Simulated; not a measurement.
Program: an electronic-structure code. Geometries: PBE0-D4/def2-TZVP. ΔE: electronic, gas phase. CCSD(T)/CBS adds triple-zeta CCSD(T) − MP2 to the extrapolated MP2 energy (def2 sets, frozen cores). This one scheme is used for every species. DFT in def2-TZVPP. Each species was taken in one conformer, which may not be the lowest. Close contacts that the SMILES don't draw, and that count in the energies: O···B 1.68 Å in `BCO`.

Reaction (substitution at a C–C bond): `CC(=O)C(F)F` + `BCO` → `BCOC(F)F` + acetaldehyde

```json
{"level": "ωB97M-V", "ΔE (kJ/mol)": "-3.2"}
{"level": "CCSD/def2-SVP", "ΔE (kJ/mol)": "-10.6"}
```

Q: What does CCSD(T)/CBS give? (An estimate is asked.)

A: Computed: -1.7 kJ/mol. The listed levels differ from it by -1.5, -8.9 kJ/mol.

Largest T1 diagnostic among the species: 0.014.

From r2SCAN to r2SCAN0 (25 % exact exchange), in def2-TZVPP and without D4, ΔE moves by −4.3 kJ/mol. Leaving LDA and LC-ωPBE aside and taking each functional with its dispersion term where it has one, the values, not all of them listed here, spread over 24.7 kJ/mol, from BHLYP-D4 to PBE-D4. LDA lies +6.2 kJ/mol from PBE without D4. At CCSD(T), def2-SVP lies −4.2 kJ/mol from the extrapolated value and def2-TZVPP −0.8 kJ/mol.

CCSD(T)/CBS has its own doubt, a few kJ/mol and more with outer-core shells, so smaller differences from it don't rank the levels.

Wall-clock times of runs on species here (7 to 11 atoms): PBE-D4/def2-TZVPP single point (4 runs), 0.8 to 2 s each; BHLYP-D4/def2-TZVPP single point (4 runs), 0.8 to 2.6 s each; wB97M-V/def2-TZVPP single point (4 runs), 2.9 to 9 s each; CCSD(T)/def2-TZVPP single point (4 runs), 8.5 s to 3.4 min each. They ran on 2 to 4 threads of Arm Neoverse V1 or Arm Neoverse V2. The hosts were shared, so the times are rough. The program was a development build.
